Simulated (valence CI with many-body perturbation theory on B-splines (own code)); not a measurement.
# Es92+: key properties

Level of theory: configuration interaction combined with many-body perturbation theory (CI+MBPT): five valence electrons over a frozen Dirac-Fock core [He], a basis of 9 s, 9 p, 8 d, 6 f, 3 g, 1 h functions for each j, with the one-electron correlation potential Σ1, the two-electron term Σ2, the three-electron term Σ3, Breit, model QED; selected CI, second order for the rest (own B-spline code, finite nucleus).

The last digits are not significant, and no measured levels were compared; by estimate large intervals hold to a few tenths of a per cent, small ones and those within an open d or f shell to about a per cent. Among the levels kept, up to 1500 cm⁻¹ of a level comes from second order outside the variational space, and about a tenth of that is noise between levels of different J, which matters for small intervals.

Levels are named by their leading jj configuration (3d3/2^4 stands for four electrons in 3d with j = 3/2), which in mixed levels can hold well under half, so a name can repeat and another be missing.

Rates and lifetimes use the calculated energies. Strong lines usually hold to 10 to 20 %, long lifetimes can be off by a factor of two.

What is the ground level?

(2s^2 2p1/2^2 2p3/2) J=3/2, composition 50 % 2s2.2p3 2P° + 28 % 2s2.2p3 2D° + 23 % 2s2.2p3 4S°, g = 1.272.

Name the longest-lived excited levels whose lifetime is computed, and their main decay.

(2s^2 2p1/2 2p3/2^2) J=5/2 at 421.4 Ry lives 3.41 ps, mostly by M1 to (2s^2 2p1/2^2 2p3/2) J=3/2.

Among levels below 1773.4 Ry, which E1 lines absorb most strongly from the ground level?

to (2s^2 2p1/2^2 3d5/2) J=5/2 at 0.06953 nm, f = 0.538; to (2s^2 2p1/2 2p3/2 3d3/2) J=5/2 at 0.05336 nm, f = 0.424; to (2s^2 2p1/2 2p3/2 3d3/2) J=3/2 at 0.05335 nm, f = 0.255.

How well does LS coupling describe the low levels?

Among the lowest 20 levels the leading LS term, summed over configurations, holds 64 % on average. For single configurations the figures are 64 % in LS and 100 % in jj coupling. Terms mix most in the J = 3/2 level at 1272.7 Ry, where the leading one holds 36 %.

What are the static dipole polarisabilities of the lowest levels?

(2s^2 2p1/2^2 2p3/2) J=3/2 1.13e-05 (tensor 1.7e-06) bohr³, of which the core gives 4.82e-08.

What is the ionisation energy?

31131 eV; NIST lists 31100 ± 400 eV (theoretical).

Where does the other parity begin?

At (2s 2p1/2^2 2p3/2^2) J=5/2, 461.5 Ry.

Cost: the calculation behind this took 3 min of wall time on one thread of Arm Neoverse V1. The host was shared with other jobs.
